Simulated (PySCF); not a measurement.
Screening by computed properties: pick the candidate that meets the target.

All species are isolated and taken at one optimised geometry, non-relativistic unless stated; the electronic structure was computed with PySCF and density fitting.

The conformers computed, where there is a choice (atom-mapped SMILES and torsion angles):
- `[CH2:1]=[CH:2][SiH2:3][S:4][SiH2:5][Cl:6]`: C1–C2–Si3–S4 4°, C2–Si3–S4–Si5 -174°, Si3–S4–Si5–Cl6 60°
- `[CH2:1]=[C:2]([Cl:3])[O:4]/[CH:5]=[CH:6]/[NH:7][CH:8]=[O:9]`: C1–C2–O4–C5 -176°, C2–O4–C5–C6 -178°, C5–C6–N7–C8 -179°, C6–N7–C8–O9 0°

**Question.** Wanted: electronic spatial extent ⟨r²⟩ about the centre of nuclear charge above 1600 bohr² (wB97X-D/def2-SVPD) and HOMO energy above -8.3 eV (wB97X-D/def2-SVPD), at GFN2-xTB geometries. Which candidate meets both?
A. `Cc1cocc(Cl)[nH]o1`
B. `C=C[SiH2]S[SiH2]Cl`
C. `C1CC=C[S@@]1=O`
D. `C=C(Cl)O/C=C/NC=O`

**Answer.** D. Computed values:
| species | electronic spatial extent ⟨r²⟩ about the centre of nuclear charge | HOMO energy |
| --- | --- | --- |
| C1CC=C[S@@]1=O | 615 bohr² | -8.53 eV |
| Cc1cocc(Cl)[nH]o1 | 1524 bohr² | -7.93 eV |
| C=C[SiH2]S[SiH2]Cl | 1749 bohr² | -9.33 eV |
| C=C(Cl)O/C=C/NC=O | 2301 bohr² | -8.05 eV |

**Question.** Wanted: lowest triplet excitation (Tamm–Dancoff) below 4.4 eV (TDA wB97X-D/def2-SVPD) and smallest rotational constant below 1 GHz (GFN2-xTB), at GFN2-xTB geometries. Which candidate meets both?
A. `O=[S@]1C=CCC1`
B. `C=C[SiH2]S[SiH2]Cl`
C. `c1ccn2ccnc2c1`
D. `C=C(Cl)O/C=C/NC=O`

**Answer.** D. Computed values:
```csv
species,lowest triplet excitation (Tamm–Dancoff),smallest rotational constant
c1ccn2ccnc2c1,3.22 eV,1.226 GHz
C=C(Cl)O/C=C/NC=O,3.61 eV,0.439 GHz
O=[S@]1C=CCC1,4.30 eV,2.119 GHz
C=C[SiH2]S[SiH2]Cl,4.46 eV,0.640 GHz
```

**Question.** Wanted: lowest singlet excitation between 5 eV and 6 eV (TDDFT wB97X-D/def2-SVPD) and static isotropic polarisability below 97 au (wB97X-D/def2-SVPD), at GFN2-xTB geometries. Which candidate meets both?
A. `C=C[SiH2]S[SiH2]Cl`
B. `ClC(=C)O/C=C/NC=O`
C. `c1ccn2ccnc2c1`
D. `c12ccccc1onc2`
E. `O=[S@]1C=CCC1`
F. `Cc1cocc(Cl)[nH]o1`

**Answer.** D. Computed values:
```
           species  lowest singlet excitation  static isotropic polarisability
     c1ccn2ccnc2c1                    4.45 eV                          93.0 au
 Cc1cocc(Cl)[nH]o1                    4.77 eV                          89.6 au
     O=[S@]1C=CCC1                    4.92 eV                          67.8 au
     c12ccccc1onc2                    5.14 eV                          85.6 au
 ClC(=C)O/C=C/NC=O                    5.42 eV                         101.7 au
C=C[SiH2]S[SiH2]Cl                    6.36 eV                         109.1 au
```

Time and hardware: 6 timed runs behind this (TDDFT wB97X-D/def2-SVPD; inputs of 12 to 15 atoms) needed 16 s to 3.1 min of wall time each (median 38 s), on one thread of Intel Xeon at 2.5 GHz (where recorded). Some hosts were shared, so the times are rough.
